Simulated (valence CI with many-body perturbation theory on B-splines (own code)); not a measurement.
**E1 line list for Fm69+**

Method: valence CI with perturbative core correlation (CI+MBPT): three valence electrons over a frozen Dirac-Fock core [Ar] 3d10, a basis of 11 s, 11 p, 10 d, 8 f, 5 g, 2 h functions for each j, with the one-electron correlation potential Σ1, the two-electron term Σ2, the three-electron term Σ3, Breit, model QED; selected CI, second order for the rest, scaled by the run's own slope (own B-spline code, finite nucleus).

The last digits are not significant, and no measured levels were compared; by estimate large intervals hold to a few tenths of a per cent, small ones and those within an open d or f shell to about a per cent.

Lines 1 to 50 of 568 in falling wavelength, among levels below 17665 × 10³ cm⁻¹, chosen from the strongest by gf and those to the six lowest levels. Wavelengths and rates use the calculated energies. Electric multipoles are in the length gauge, E1 and E2 with the static RPA response of the core. Weak lines are less certain than strong ones. Lines between different terms over intervals too small for the method are left out, as are lines whose strength nearly cancels. Where a level lies close to another of its J and parity, the split of strength between their lines is uncertain. The highest levels of a list are the least certain.

Levels are named by their leading jj configuration (3d3/2^4 stands for four electrons in 3d with j = 3/2), which in mixed levels can hold well under half, so a name can repeat and another be missing. Letters in brackets count levels of one name in rising energy.

```tsv
λ vac (nm)	Upper	Lower	A (s⁻¹)	log gf	Branch %
8.228	(4s 4p1/2 4p3/2) J=3/2 [a]	(4s^2 4p3/2) J=3/2	6.62e+09	-1.57	6.9
8.007	(4p1/2 4d3/2 4d5/2) J=9/2	(4s 4d3/2 4d5/2) J=7/2 [b]	2.18e+10	-0.68	1.8
7.842	(4p1/2 4d3/2 4f5/2) J=9/2	(4s 4d3/2 4f5/2) J=7/2 [a]	4.56e+10	-0.38	25.6
7.770	(4p1/2 4p3/2 4d5/2) J=7/2 [b]	(4s 4p3/2 4d5/2) J=5/2 [b]	3.29e+10	-0.62	0.5
7.743	(4p1/2 4p3/2 4f7/2) J=11/2	(4s 4p3/2 4f7/2) J=9/2 [b]	4.26e+10	-0.34	0.9
7.654	(4p1/2 4d5/2^2) J=9/2	(4s 4d5/2^2) J=7/2	4.32e+10	-0.42	1.7
7.645	(4s 4p1/2 4f5/2) J=7/2	(4s^2 4f5/2) J=5/2	4.92e+10	-0.46	5.6
7.629	(4p1/2 4p3/2 4f7/2) J=9/2 [b]	(4s 4p3/2 4f7/2) J=7/2 [b]	3.49e+10	-0.52	0.8
7.597	(4s 4p1/2 4d5/2) J=7/2	(4s^2 4d5/2) J=5/2	4.53e+10	-0.50	4.3
7.542	(4s 4p1/2 4p3/2) J=5/2	(4s^2 4p3/2) J=3/2	3.94e+10	-0.70	99.7
7.521	(4s 4p1/2 4f7/2) J=9/2	(4s^2 4f7/2) J=7/2	6.01e+10	-0.29	13.2
7.517	(4p1/2 4d3/2 4d5/2) J=9/2	(4s 4d3/2 4d5/2) J=9/2	2.59e+10	-0.66	2.1
7.459	(4p1/2 4d5/2^2) J=5/2	(4s 4d5/2^2) J=3/2	4.17e+10	-0.68	1.7
7.355	(4s 4p1/2 4f7/2) J=7/2 [b]	(4s^2 4f7/2) J=7/2	4.69e+10	-0.52	8.7
7.326	(4s 4p1/2 4f5/2) J=5/2 [b]	(4s^2 4f5/2) J=5/2	4.61e+10	-0.65	5.0
7.253	(4s 4p1/2 4f7/2) J=5/2	(4s^2 4f7/2) J=7/2	5.65e+10	-0.57	8.1
7.210	(4p1/2^2 4p3/2) J=3/2	(4s 4p1/2 4p3/2) J=3/2 [b]	4.25e+10	-0.88	1.0
7.201	(4s 4p1/2 4d5/2) J=5/2 [b]	(4s^2 4d5/2) J=5/2	4.49e+10	-0.68	3.8
7.190	(4p1/2 4p3/2 4d3/2) J=7/2	(4s 4p3/2 4d3/2) J=7/2	3.81e+10	-0.63	0.5
7.164	(4s 4p1/2^2) J=1/2	(4s^2 4p1/2) J=1/2	9.22e+10	-0.85	100.0
7.124	(4p1/2^2 4d5/2) J=5/2	(4s 4p1/2 4d5/2) J=3/2	4.71e+10	-0.67	3.9
7.061	(4p1/2 4d5/2^2) J=3/2	(4s 4d5/2^2) J=5/2	7.56e+10	-0.65	2.7
7.049	(4p1/2 4p3/2 4f5/2) J=9/2	(4s 4p3/2 4f5/2) J=9/2	3.69e+10	-0.56	0.8
7.028	(4p1/2^2 4d5/2) J=5/2	(4s 4p1/2 4d5/2) J=5/2 [b]	5.81e+10	-0.59	4.8
7.026	(4p1/2 4d5/2^2) J=5/2	(4s 4d5/2^2) J=5/2	4.78e+10	-0.67	1.9
7.012	(4p1/2 4p3/2 4f7/2) J=7/2 [a]	(4s 4p3/2 4f7/2) J=5/2 [a]	4.62e+10	-0.56	0.9
7.008	(4p1/2^2 4f5/2) J=5/2	(4s 4p1/2 4f5/2) J=3/2	5.92e+10	-0.58	4.8
6.989	(4p1/2 4d3/2^2) J=3/2	(4s 4d3/2^2) J=5/2	7.70e+10	-0.65	0.4
6.979	(4p1/2^2 4f5/2) J=5/2	(4s 4p1/2 4f5/2) J=5/2 [b]	7.08e+10	-0.51	5.7
6.955	(4p1/2^2 4f7/2) J=7/2	(4s 4p1/2 4f7/2) J=5/2	8.12e+10	-0.33	11.8
6.921	(4p1/2 4d5/2^2) J=7/2	(4s 4d5/2^2) J=9/2	8.09e+10	-0.33	2.6
6.886	(4p1/2 4d5/2^2) J=9/2	(4s 4d5/2^2) J=9/2	4.38e+10	-0.51	1.7
6.882	(4p1/2 4p3/2 4f7/2) J=5/2 [b]	(4s 4p3/2 4f7/2) J=3/2	7.69e+10	-0.48	1.1
6.864	(4p1/2^2 4f7/2) J=7/2	(4s 4p1/2 4f7/2) J=7/2 [b]	8.14e+10	-0.34	11.8
6.859	(4p1/2 4p3/2 4d5/2) J=3/2 [a]	(4s 4p3/2 4d5/2) J=5/2 [a]	8.36e+10	-0.63	1.2
6.817	(4s 4p1/2 4p3/2) J=3/2 [b]	(4s^2 4p3/2) J=3/2	6.08e+10	-0.77	1.1
6.762	(4p1/2 4p3/2 4f7/2) J=7/2 [b]	(4s 4p3/2 4f7/2) J=9/2 [a]	7.59e+10	-0.38	1.0
6.725	(4p1/2^2 4f7/2) J=7/2	(4s 4p1/2 4f7/2) J=9/2	1.17e+11	-0.20	17.0
6.720	(4p1/2 4p3/2 4f7/2) J=9/2 [b]	(4s 4p3/2 4f7/2) J=9/2 [a]	4.57e+10	-0.51	1.0
6.716	(4s 4p1/2 4p3/2) J=1/2	(4s^2 4p3/2) J=3/2	6.87e+10	-1.03	0.7
6.712	(4p1/2^2 4f5/2) J=5/2	(4s 4p1/2 4f5/2) J=7/2	1.23e+11	-0.30	10.0
6.702	(4p1/2^2 4d3/2) J=3/2	(4s 4p1/2 4d3/2) J=5/2	1.33e+11	-0.45	41.3
6.694	(4p1/2 4p3/2 4f7/2) J=5/2 [a]	(4s 4p3/2 4f7/2) J=7/2 [a]	5.22e+10	-0.68	0.8
6.688	(4p1/2^2 4d5/2) J=5/2	(4s 4p1/2 4d5/2) J=7/2	1.20e+11	-0.32	9.9
6.687	(4p1/2 4d3/2 4d5/2) J=7/2 [b]	(4s 4d3/2 4d5/2) J=9/2	8.14e+10	-0.36	0.8
6.681	(4p1/2 4p3/2 4f7/2) J=9/2 [a]	(4s 4p3/2 4f7/2) J=11/2	9.35e+10	-0.20	1.3
6.675	(4p1/2 4p3/2 4f5/2) J=7/2 [b]	(4s 4p3/2 4f5/2) J=9/2	9.09e+10	-0.31	1.0
6.592	(4p1/2 4p3/2 4d5/2) J=7/2 [a]	(4s 4p3/2 4d5/2) J=9/2	9.76e+10	-0.29	1.4
6.566	(4p1/2 4p3/2 4d5/2) J=5/2 [b]	(4s 4p3/2 4d5/2) J=7/2 [a]	5.93e+10	-0.64	0.7
6.556	(4p1/2 4p3/2^2) J=3/2	(4s 4p3/2^2) J=5/2	1.04e+11	-0.57	0.8
```

Timing: the run behind this took 2.3 min of wall time on one thread of Intel Xeon Platinum 8259CL (Skylake/Cascade Lake). The host was shared with other jobs, which can slow a run.
